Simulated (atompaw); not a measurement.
Sc (Z = 21): PAW (atompaw) pseudisation with PBEsol, scalar-relativistic reference atom.

```
Element                 : scandium (Sc)
Generator               : atompaw 4.2.0.5
Type                    : PAW
Functional              : PBEsol
Relativity              : scalar-relativistic
Frozen core             : [Ar]
Valence charge          : 3
Reference configuration : 3d1 4s2 4p0
Partial waves           : 4s (bound): rc 3.00 bohr; 4s channel at 0.2 Ry: rc 3.00 bohr; 4p (bound, empty): rc 3.00 bohr; 4p channel at 3.35 Ry: rc 3.00 bohr; 3d (bound): rc 1.90 bohr; 3d channel at 1.8 Ry: rc 1.90 bohr
Local potential         : vpsmatchnc scheme with l = 3 at -0.5 Ry, radius 2.05 bohr
Core correction         : smooth core density matched at 2.40 bohr
Augmentation charge     : sinc compensation charge, radius 2.40 bohr; PAW radius 3.00 bohr; waves and projectors: custom rrkj gramschmidtortho
```

All-electron outer shells of the reference configuration (PBEsol, scalar-relativistic, ld1.x):

```json
{"shell": "3s", "level (eV)": "-54.88", "outermost node (bohr)": "0.42", "outermost maximum (bohr)": "0.92"}
{"shell": "3p", "level (eV)": "-33.55", "outermost node (bohr)": "0.39", "outermost maximum (bohr)": "0.97"}
{"shell": "4s", "level (eV)": "-4.19", "outermost node (bohr)": "1.33", "outermost maximum (bohr)": "3.10"}
{"shell": "3d", "level (eV)": "-3.25", "outermost node (bohr)": "–", "outermost maximum (bohr)": "1.10"}
{"shell": "4p", "level (eV)": "-1.45", "outermost node (bohr)": "1.49", "outermost maximum (bohr)": "4.03"}
```

Calculated quality:

- Cutoffs needed: 21 Ry and 30 Ry (the cutoffs (Ry, on a coarse ladder) from which the occupation-weighted sum of valence levels, in a spherical-Bessel basis at the reference potential, stays within 10 and 1 mRy of its value at 400 Ry)
- Ghost test: ghost state, extra bound levels that the all-electron valence spectrum of the same l lacks: s at -136.4 eV; a true bound ghost makes a file unfit for plane-wave use (spherical-Bessel basis up to 400 Ry, 20 bohr box)
- Lowest eigenvalue of the overlap operator: 0.21 (s channel)
- Overlap eigenvalues printed by atompaw (projector basis): 0.0991, 0.316, 0.996, 2.18, 15.2, 31.9
- Share of each valence orbital outside the PAW sphere: 4s 67 %, 4p 87 %, 3d 14 %

Generation and tests took about 19 s on one core of a shared server CPU.
